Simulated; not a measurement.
A set of 12 reactions (ligand exchange), with CCSD(T)/CBS values in kJ/mol:

| reaction | ΔE |
| --- | --- |
| `[SiH3][SiH2]Cl` + `O[SiH2]F` → `F[SiH2]O[SiH2][SiH3]` + HCl | -5.1 |
| `[SbH2][I]` + `C=NCO` → `C=NC[O][SbH2]` + HI | 89.4 |
| `BCBCC` + H₂S → `CCBS` + `BC` | -75.4 |
| `BCC(O)=S` + `Cl[SiH]1N[SiH2]1` → `BN1[SiH2][SiH]1Cl` + `CC(O)=S` | -136.2 |
| `[SiH3][SiH2][GaH2]` + `CO[SiH2]S` → `CO[SiH2]S[SiH3]` + `[SiH3][GaH2]` | -57.2 |
| `C=[C](F)[GaH2]` + `[CH3][Al]([OH])[SeH]` → `[CH3][Al]([OH])[Se][GaH2]` + `C=CF` | -156.8 |
| `N[SiH]` + CH₃SH → `CS[SiH]` + NH₃ | -13.6 |
| `C[O][V](=[O])([OH])[F]` + HCl → `[O]=[V]([OH])([F])[Cl]` + CH₃OH | 3.0 |
| `N=C([SiH3])S[SiH3]` + `N=C(N)O` → `N/C(O)=N\[SiH3]` + `N=C([SiH3])S` | -15.7 |
| `[GaH2][CH]1BO1` + `[AsH3]` → `[GaH2][AsH2]` + `B1CO1` | -66.5 |
| `BC(=C)C[SiH3]` + `[OH][Cd][Br]` → `[SiH3][O][Cd][Br]` + `BC(=C)C` | -109.0 |
| `[NH2][Mo](=[O])(=[S])[Cl]` + H–F → `[O]=[Mo]([F])(=[S])[Cl]` + NH₃ | -24.8 |

Calculated with an electronic-structure code (gas phase, PBE0-D4/def2-TZVP geometries, no zero-point term in ΔE). CBS: MP2 limit from def2 TZ/QZ plus the TZ coupled-cluster correction, frozen cores. This one scheme is used for every species. Functionals use def2-TZVPP. B3LYP here is the variant with VWN-RPA as its local correlation; programs differ in this. def2 core potentials past Kr. For As, Br, Cd, Ga, I, Mo, Sb, Se, V outer-core shells are correlated without core-valence functions, which leaves a few kJ/mol of doubt a bond. Scalar relativity is left out up to krypton. Each species was taken in one conformer, which may not be the lowest. Close contacts that the SMILES don't draw, and that count in the energies: Ga···O 2.10 Å in `[CH3][Al]([OH])[Se][GaH2]`.

(1) Give the mean, mean absolute and largest difference (level minus CCSD(T)/CBS, kJ/mol) for: r2SCAN-D4, PBE0-D4, B3LYP-D4, ωB97X-V, ωB97M-V, PBE, PBE0, B3LYP, MP2/def2-TZVPP, SCS-MP2/def2-TZVPP, CCSD/def2-TZVPP, MP2/def2-QZVPP, SCS-MP2/def2-QZVPP, MP2/CBS(def2). (An estimate is asked.)

The largest T1 diagnostic in the set is 0.032, for `[O]=[V]([OH])([F])[Cl]` (customary mark 0.02).

CCSD(T)/CBS is a level of theory with its own doubt, and the functionals carry their triple-zeta basis error, so these figures describe this set and don't rank the functionals.

Answers

(1) The calculation gave: 
| level | mean | mean absolute | largest |
| --- | --- | --- | --- |
| r2SCAN-D4 | -2.3 | 4.1 | -18.1 |
| PBE0-D4 | 0.1 | 5.4 | 8.7 |
| B3LYP-D4 | -1.8 | 3.7 | -10.9 |
| ωB97X-V | -1.0 | 3.4 | -15.1 |
| ωB97M-V | -1.3 | 3.0 | -11.9 |
| PBE | 2.0 | 8.3 | -18.3 |
| PBE0 | 0.6 | 6.1 | 11.5 |
| B3LYP | -1.1 | 7.1 | -18.8 |
| MP2/def2-TZVPP | -3.5 | 4.4 | -16.2 |
| SCS-MP2/def2-TZVPP | -3.8 | 5.1 | -13.2 |
| CCSD/def2-TZVPP | -1.4 | 3.5 | 8.9 |
| MP2/def2-QZVPP | -2.7 | 3.9 | -16.6 |
| SCS-MP2/def2-QZVPP | -3.0 | 4.1 | -13.7 |
| MP2/CBS(def2) | -2.1 | 4.7 | -16.6 |

Wall-clock times of runs on species here (2 to 15 atoms): PBE0-D4/def2-TZVPP single point (46 runs), 0.15 to 7 s each on 2 to 4 threads, plus one NVIDIA H100 GPU for 2 of the runs; B97M-V/def2-TZVPP single point (40 runs), 0.45 to 14 s each on 2 to 4 threads, plus one NVIDIA H100 GPU for 2 of the runs; MP2/def2-QZVPP single point (34 runs), 5.5 to 38 s each on 2 to 4 threads, plus one NVIDIA H100 GPU for 2 of the runs; PBE0-D4/def2-TZVP vibrational analysis (40 runs), 1.2 s to 4.3 min each on 2 to 4 threads, plus one NVIDIA H100 GPU for 3 of the runs. They ran on various AMD EPYC, Arm Neoverse and Intel Xeon processors (where recorded). Some hosts and some GPUs were shared, so the times are rough. The program was a development build.
